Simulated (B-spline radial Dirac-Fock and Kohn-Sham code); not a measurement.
**Characteristic X-ray lines: Cf³⁺**

System: the Cf³⁺ ion in the configuration 1s2 2s2 2p6 3s2 3p6 3d10 4s2 4p6 4d10 4f14 5s2 5p6 5d10 5f7 6s2 6p6 7s2 (not the ground configuration).

The computed values come from an atomic code on a B-spline grid: Dirac-Fock energy differences between relaxed states, corrected for Breit and QED terms. A line energy is the difference of two single-hole energies; the list is a selection of electric-dipole transitions between resolved j subshells. The model has no electron correlation.

```
 line  energy (eV)  wavelength (Å)
 K-N3     133636.2        0.092777
 K-N2     133303.0        0.093009
 K-M3     129806.7        0.095515
 K-M2     128578.5        0.096427
 K-L3     115028.3         0.10779
 K-L2     109826.4         0.11289
L1-O3      25761.4         0.48128
L2-O4      24969.1         0.49655
L1-N3      24721.9         0.50152
L1-N2      24388.7         0.50837
L2-N4      24110.8         0.51423
L2-N1      23285.6         0.53245
```
